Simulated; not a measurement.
System: C5H9O, charge 0, multiplicity 2. It need not be the lowest isomer of its formula. SMILES: C([CH]CCC)=O
Geometry from a B3LYP-D3(BJ)/def2-TZVP optimisation:
```xyz
15

C     -2.7238    -0.3394    -0.3174
C     -1.2659    -0.4922    -0.7379
C     -0.3652     0.5907    -0.1077
C      1.0453     0.4719    -0.5373
C      2.0951     0.0630     0.3348
O      1.9286    -0.2131     1.5248
H     -2.8275    -0.4074     0.7675
H     -3.3446    -1.1187    -0.7624
H     -3.1247     0.6276    -0.6301
H     -0.8922    -1.4748    -0.4402
H     -1.1845    -0.4434    -1.8276
H     -0.4181     0.5239     0.9796
H     -0.7531     1.5724    -0.4056
H      1.2987     0.6644    -1.5753
H      3.1033    -0.0040    -0.1113
```
Charge 0, spin multiplicity 2.

Quantity: atomisation energy (electronic, to ground-state atoms), in eV. Correlated levels leave the core frozen unless marked. UHF or UKS for open shells. Spin-orbit coupling is left out. Non-relativistic. The coupled-cluster limit lacks core correlation, which all-electron functionals hold. CBS(X,Y): correlation extrapolated as X^-3; Hartree-Fock from the larger set. [CCSD(T)-MP2]/basis is that difference in the basis named.

The UHF reference is spin-contaminated (<S^2> 0.16 over the pure value in the largest basis). 

```json
[
 {"level": "SVWN5/def2-TZVPD", "program": "unnamed code", "atomisation energy (eV)": "72.76"},
 {"level": "BLYP-D4/def2-TZVPD", "program": "unnamed code + dftd4", "atomisation energy (eV)": "[?]"},
 {"level": "B3LYP-D4/def2-TZVPD", "program": "unnamed code + dftd4", "atomisation energy (eV)": "[?]"},
 {"level": "PBE0/def2-SVP", "program": "unnamed code", "atomisation energy (eV)": "64.57"},
 {"level": "PBE0-D3(BJ)/def2-TZVPD", "program": "unnamed code + dftd3", "atomisation energy (eV)": "[?]"},
 {"level": "r2SCANh-D4/def2-TZVPD", "program": "unnamed code + dftd4", "atomisation energy (eV)": "[?]"},
 {"level": "CAM-B3LYP-D3(BJ)/def2-TZVPD", "program": "unnamed code + dftd3", "atomisation energy (eV)": "63.82"},
 {"level": "B2GP-PLYP-D4/def2-TZVPD", "program": "unnamed code + dftd4", "atomisation energy (eV)": "62.69"},
 {"level": "SCS-MP2/cc-pVDZ", "program": "unnamed code", "atomisation energy (eV)": "59.06"},
 {"level": "CCSD/STO-3G", "program": "unnamed code", "atomisation energy (eV)": "63.96"},
 {"level": "CCSD/cc-pVTZ", "program": "unnamed code", "atomisation energy (eV)": "61.05"},
 {"level": "RI-MP2/CBS(cc-pVTZ,cc-pVQZ)+[CCSD(T)-MP2]/cc-pVTZ", "program": "unnamed code", "atomisation energy (eV)": "63.38"}
]
```

Task: Complete the blanks.

Result: 
- BLYP-D4/def2-TZVPD, atomisation energy (eV): 63.54
- B3LYP-D4/def2-TZVPD, atomisation energy (eV): 63.61
- PBE0-D3(BJ)/def2-TZVPD, atomisation energy (eV): 64.11
- r2SCANh-D4/def2-TZVPD, atomisation energy (eV): 63.49
